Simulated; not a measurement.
Values are calculated unless marked as measured or tabulated.
Mean orbital radii <r> (bohr) of neutral californium, [Rn] 5f10 7s2, at several levels of relativity; Dirac values are averaged over j with weights 2j + 1. Spin-unpolarised spherical Kohn-Sham, LDA (Slater exchange, Perdew-Wang correlation), point nucleus unless stated (finite: rms radius 5.8435 fm), a radial shooting solver on a logarithmic mesh with Libxc functionals. A level marked "c x" has the speed of light scaled by that factor and shares open shells by 2j + 1; other Dirac levels either fill j = l - 1/2 first or share by 2j + 1.

[
 {"shell": "3d", "non-rel.": "0.1305", "scalar-rel., finite nucleus": "0.1279", "Dirac, 2j+1 shares, finite nucleus": "0.1278", "Dirac, c x 0.85": "0.1271", "change of magnitude, last against first (%)": "-2.65"},
 {"shell": "4s", "non-rel.": "0.3369", "scalar-rel., finite nucleus": "0.2891", "Dirac, 2j+1 shares, finite nucleus": "0.2889", "Dirac, c x 0.85": "0.2641", "change of magnitude, last against first (%)": "-21.61"},
 {"shell": "4p", "non-rel.": "0.3352", "scalar-rel., finite nucleus": "0.3142", "Dirac, 2j+1 shares, finite nucleus": "0.3115", "Dirac, c x 0.85": "0.3008", "change of magnitude, last against first (%)": "-10.25"},
 {"shell": "4d", "non-rel.": "0.3289", "scalar-rel., finite nucleus": "0.3249", "Dirac, 2j+1 shares, finite nucleus": "0.3250", "Dirac, c x 0.85": "0.3244", "change of magnitude, last against first (%)": "-1.37"},
 {"shell": "4f", "non-rel.": "0.3111", "scalar-rel., finite nucleus": "0.3157", "Dirac, 2j+1 shares, finite nucleus": "0.3163", "Dirac, c x 0.85": "0.3194", "change of magnitude, last against first (%)": "+2.68"},
 {"shell": "5s", "non-rel.": "0.6830", "scalar-rel., finite nucleus": "0.5890", "Dirac, 2j+1 shares, finite nucleus": "0.5898", "Dirac, c x 0.85": "0.5425", "change of magnitude, last against first (%)": "-20.57"},
 {"shell": "5p", "non-rel.": "0.7081", "scalar-rel., finite nucleus": "0.6668", "Dirac, 2j+1 shares, finite nucleus": "0.6624", "Dirac, c x 0.85": "0.6425", "change of magnitude, last against first (%)": "-9.25"},
 {"shell": "5d", "non-rel.": "0.7759", "scalar-rel., finite nucleus": "0.7731", "Dirac, 2j+1 shares, finite nucleus": "0.7747", "Dirac, c x 0.85": "0.7771", "change of magnitude, last against first (%)": "+0.14"},
 {"shell": "6s", "non-rel.": "1.562", "scalar-rel., finite nucleus": "1.302", "Dirac, 2j+1 shares, finite nucleus": "1.306", "Dirac, c x 0.85": "1.178", "change of magnitude, last against first (%)": "-24.61"},
 {"shell": "6p", "non-rel.": "1.775", "scalar-rel., finite nucleus": "1.661", "Dirac, 2j+1 shares, finite nucleus": "1.650", "Dirac, c x 0.85": "1.591", "change of magnitude, last against first (%)": "-10.41"},
 {"shell": "5f", "non-rel.": "1.087", "scalar-rel., finite nucleus": "1.204", "Dirac, 2j+1 shares, finite nucleus": "1.213", "Dirac, c x 0.85": "1.315", "change of magnitude, last against first (%)": "+20.93"},
 {"shell": "7s", "non-rel.": "4.613", "scalar-rel., finite nucleus": "3.892", "Dirac, 2j+1 shares, finite nucleus": "3.892", "Dirac, c x 0.85": "3.427", "change of magnitude, last against first (%)": "-25.70"}
]

Run times: 4 timed runs behind this took 0.18 to 0.7 s of wall time each, on one thread (processor not recorded).
